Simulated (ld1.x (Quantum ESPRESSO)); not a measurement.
**Scattering properties, ultrasoft potential for Cm (Z = 96)**

- Element: Cm (Z = 96)
- Generator: ld1.x (Quantum ESPRESSO) 7.5
- Type: ultrasoft
- Functional: LDA (PZ)
- Relativity: scalar-relativistic
- Frozen core: [Xe] 4f14 5d10
- Valence charge: 18
- Reference configuration: 5f6.5 6s2 6p6 6d1.5 7s2 7p0
- Partial waves: 6s (bound): rcut 1.80, rcutus 2.25 bohr; 7s (bound): rcut 1.80, rcutus 2.25 bohr; 6p (bound): rcut 2.15, rcutus 2.60 bohr; 7p (bound, empty): rcut 2.15, rcutus 2.60 bohr; 6d (bound): rcut 3.95, rcutus 4.50 bohr; 6d channel at 1.1 Ry: rcut 3.95, rcutus 4.50 bohr; 5f (bound): rcut 1.00, rcutus 1.35 bohr; 5f channel at 0.7 Ry: rcut 1.00, rcutus 1.35 bohr
- Local potential: all-electron potential smoothed inside 2.75 bohr (lloc = -1)
- Core correction: none
- Augmentation charge: PSQ, radius 0.70 bohr

The phase is arctan(r·u′/u) with u = r·R(r), unwrapped; energies in Ry, scanned from -6 to 5 Ry. A pole is an energy at which the radial function vanishes at the test radius. The pseudo phase is shifted by a multiple of π to meet the all-electron one at the reference energy, and phase errors are pseudo minus all-electron; the curves can meet again beyond the range given. Levels narrower than the energy grid can be missing from the lists of poles.

Question: For each channel, where are the poles, and over which energies does the pseudopotential scatter like the atom?

Answer:

```tsv
channel	radius (bohr)	reference energy (Ry)	poles, all-electron	poles, pseudo	unbroken range about the reference energy with phases within 0.05 rad	phase error 1 Ry above the reference energy (rad)
s	4.91	-0.36	-0.13, 2.13	-0.13, 2.12	below 3.6	-0.002
p	4.91	-0.09	0.51, 3.05	0.49, 1.79, 4.65	below 0.9	-0.048
d	4.91	-0.19	-0.10, 1.61, 4.48	-0.10, 1.60, 4.10	below 2.3	-0.005
f	4.91	-0.65	1.23, 3.38	1.23, 3.40	below 4.6	+0.000
```

The ghost test of this file was not conclusive. Its overlap operator is not positive definite in a basis up to 400 Ry (lowest eigenvalue s -0.12, p -0.22), so the file is unfit for use: the generalised eigenproblem breaks down once the basis is large enough, and its test numbers describe a broken file.

Phases in the p channel:

```json
{"E (Ry)": "-6.00", "all-electron": "1.486", "pseudo": "1.486"}
{"E (Ry)": "-5.48", "all-electron": "1.482", "pseudo": "1.482"}
{"E (Ry)": "-4.96", "all-electron": "1.477", "pseudo": "1.477"}
{"E (Ry)": "-4.44", "all-electron": "1.472", "pseudo": "1.472"}
{"E (Ry)": "-3.92", "all-electron": "1.465", "pseudo": "1.465"}
{"E (Ry)": "-3.40", "all-electron": "1.456", "pseudo": "1.456"}
{"E (Ry)": "-2.88", "all-electron": "1.445", "pseudo": "1.445"}
{"E (Ry)": "-2.36", "all-electron": "1.430", "pseudo": "1.430"}
{"E (Ry)": "-1.84", "all-electron": "1.412", "pseudo": "1.412"}
{"E (Ry)": "-1.32", "all-electron": "1.374", "pseudo": "1.374"}
{"E (Ry)": "-0.80", "all-electron": "1.296", "pseudo": "1.296"}
{"E (Ry)": "-0.28", "all-electron": "0.891", "pseudo": "0.890"}
{"E (Ry)": "0.24", "all-electron": "-1.405", "pseudo": "-1.409"}
{"E (Ry)": "0.76", "all-electron": "-1.655", "pseudo": "-1.678"}
{"E (Ry)": "1.28", "all-electron": "-1.902", "pseudo": "-3.299"}
{"E (Ry)": "1.80", "all-electron": "-4.113", "pseudo": "-4.716"}
{"E (Ry)": "2.32", "all-electron": "-4.590", "pseudo": "-4.928"}
{"E (Ry)": "2.84", "all-electron": "-4.687", "pseudo": "-7.019"}
{"E (Ry)": "3.36", "all-electron": "-4.745", "pseudo": "-7.697"}
{"E (Ry)": "3.88", "all-electron": "-4.812", "pseudo": "-7.792"}
{"E (Ry)": "4.40", "all-electron": "-4.985", "pseudo": "-7.838"}
{"E (Ry)": "4.92", "all-electron": "-7.198", "pseudo": "-7.870"}
```

Timing: the calculation behind this took 2.5 s of wall time on one thread (processor not recorded).
